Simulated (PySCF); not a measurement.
# Diatomics of I with the halogens

PBE0 with double-zeta basis sets in PySCF, for the lowest determinant that a PBE0 search found; no spin–orbit coupling. De refers to high-spin ground-configuration atoms. A positive dipole means M(−)I(+).

```csv
M,basis,state (unpaired electrons),Re (Å),ωe (cm⁻¹),De (eV),μ (D)
F,def2-SVP,singlet (closed shell),1.941,632,2.59,2.25
Cl,def2-SVP,singlet (closed shell),2.357,386,2.19,1.39
Br,def2-SVP,singlet (closed shell),2.491,273,2.05,0.85
At,cc-pVDZ-PP,singlet (closed shell),2.784,189,1.78,-0.71
```

The shortest bond is that of IF (1.941 Å), the longest that of AtI (2.784 Å). IF is bound most strongly (2.59 eV) and AtI least (1.78 eV).

The rows differ in basis set, which adds steps of its own.

Down a group the atoms grow and get heavier, so bonds lengthen and wavenumbers fall; this series shows no clear exception.

Spin–orbit coupling is left out, which matters for elements this heavy, above all for dissociation energies.
